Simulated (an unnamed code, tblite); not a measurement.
Species of one formula, C$_{3}$H$_{12}$InP (singlet), each relaxed with PBE-D4/def2-SVP in the unnamed code.

In the def2 sets In takes a core potential, while STO-3G treats all electrons; there is no spin–orbit coupling. The xTB rows come from tblite. LC-ωPBE has ω = 0.4 bohr⁻¹. Correlated methods freeze 12 core orbitals; core or outer-core shells of In are correlated, in sets that lack core-valence functions.

Other spin states weren't relaxed.

A: In(PH3)Me3 (C₃H₁₂InP)

B: In(PMe3)H3 (C3H12InP)

Q: Estimate which lies lowest at each level, and how far above it the others are (kJ/mol).

A: 
```csv
level,A,B
GFN1-xTB,167.5,0.0
GFN2-xTB,144.8,0.0
HF/STO-3G,9.8,0.0
HF/def2-SVP,46.6,0.0
HF/def2-TZVP,54.4,0.0
PBE-D4/def2-SVP,53.0,0.0
PBE-D4/def2-TZVP,48.2,0.0
r2SCAN-D4/def2-TZVP,52.7,0.0
B97M-V/def2-TZVP,79.5,0.0
PBE0-D4/def2-SVP,56.7,0.0
PBE0-D4/def2-TZVP,55.9,0.0
r2SCAN0-D4/def2-TZVP,57.7,0.0
LC-ωPBE/def2-TZVP,57.5,0.0
MP2/def2-SVP,31.9,0.0
MP2/def2-TZVP,23.9,0.0
CCSD/def2-SVP,30.3,0.0
CCSD(T)/def2-SVP,31.2,0.0
```
Point groups (tolerance 0.1 Å): A not assigned, B C3.

The unnamed code was a development build.
